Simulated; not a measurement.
Pu3+, configuration [Rn] 5f5.

Calculated with a radial shooting solver on a logarithmic mesh with Libxc functionals: Dirac Kohn-Sham, PBEsol, spin-unpolarised, spherical densities, point nucleus; open shells fill j = l - 1/2 first.

Energy parts (Ry):
| part | energy |
|---|---|
| total | -59366.9704 |
| kinetic | 73771.6120 |
| electron-nucleus | -154060.8168 |
| Hartree | 21903.1075 |
| exchange-correlation | -980.8731 |

Orbitals (lengths in bohr, moments of r in powers of bohr; r(max) is where P^2 peaks):
[
 {"orbital": "1s1/2", "occ.": "2", "eigenvalue (Ry)": "-8973.521", "r(max)": "0.007796"},
 {"orbital": "2s1/2", "occ.": "2", "eigenvalue (Ry)": "-1691.082", "r(max)": "0.04694"},
 {"orbital": "2p1/2", "occ.": "2", "eigenvalue (Ry)": "-1631.403", "r(max)": "0.03331"},
 {"orbital": "2p3/2", "occ.": "4", "eigenvalue (Ry)": "-1318.090", "r(max)": "0.04251"},
 {"orbital": "3s1/2", "occ.": "2", "eigenvalue (Ry)": "-431.1801", "r(max)": "0.1326"},
 {"orbital": "3p1/2", "occ.": "2", "eigenvalue (Ry)": "-404.1451", "r(max)": "0.1227"},
 {"orbital": "3p3/2", "occ.": "4", "eigenvalue (Ry)": "-331.5413", "r(max)": "0.1409"},
 {"orbital": "3d3/2", "occ.": "4", "eigenvalue (Ry)": "-289.2683", "r(max)": "0.1081"},
 {"orbital": "3d5/2", "occ.": "6", "eigenvalue (Ry)": "-274.7247", "r(max)": "0.1130"},
 {"orbital": "4s1/2", "occ.": "2", "eigenvalue (Ry)": "-112.5887", "r(max)": "0.2949"},
 {"orbital": "4p1/2", "occ.": "2", "eigenvalue (Ry)": "-100.3536", "r(max)": "0.2907"},
 {"orbital": "4p3/2", "occ.": "4", "eigenvalue (Ry)": "-81.21043", "r(max)": "0.3259"},
 {"orbital": "4d3/2", "occ.": "4", "eigenvalue (Ry)": "-61.89123", "r(max)": "0.3133"},
 {"orbital": "4d5/2", "occ.": "6", "eigenvalue (Ry)": "-58.39761", "r(max)": "0.3233"},
 {"orbital": "4f5/2", "occ.": "6", "eigenvalue (Ry)": "-32.97290", "r(max)": "0.2734"},
 {"orbital": "4f7/2", "occ.": "8", "eigenvalue (Ry)": "-32.04536", "r(max)": "0.2778"},
 {"orbital": "5s1/2", "occ.": "2", "eigenvalue (Ry)": "-26.66520", "r(max)": "0.6092"},
 {"orbital": "5p1/2", "occ.": "2", "eigenvalue (Ry)": "-21.84028", "r(max)": "0.6256"},
 {"orbital": "5p3/2", "occ.": "4", "eigenvalue (Ry)": "-17.17910", "r(max)": "0.6980"},
 {"orbital": "5d3/2", "occ.": "4", "eigenvalue (Ry)": "-10.14446", "r(max)": "0.7501"},
 {"orbital": "5d5/2", "occ.": "6", "eigenvalue (Ry)": "-9.45089", "r(max)": "0.7736"},
 {"orbital": "5f5/2", "occ.": "5", "eigenvalue (Ry)": "-2.09391", "r(max)": "0.9747"},
 {"orbital": "5f7/2", "occ.": "0", "eigenvalue (Ry)": "-2.01104", "r(max)": "0.9940"},
 {"orbital": "6s1/2", "occ.": "2", "eigenvalue (Ry)": "-5.50186", "r(max)": "1.290"},
 {"orbital": "6p1/2", "occ.": "2", "eigenvalue (Ry)": "-4.08355", "r(max)": "1.403"},
 {"orbital": "6p3/2", "occ.": "4", "eigenvalue (Ry)": "-3.30266", "r(max)": "1.596"}
]

The highest occupied level is 5f5/2 at -28.489 eV. Summed over all electrons, <r^2> = 51.13 bohr^2, which gives a Langevin (diamagnetic) susceptibility term of -40.5 x 10^-6 cm^3/mol.

The calculation behind this took 0.21 s (wall time) on one thread (processor not recorded).
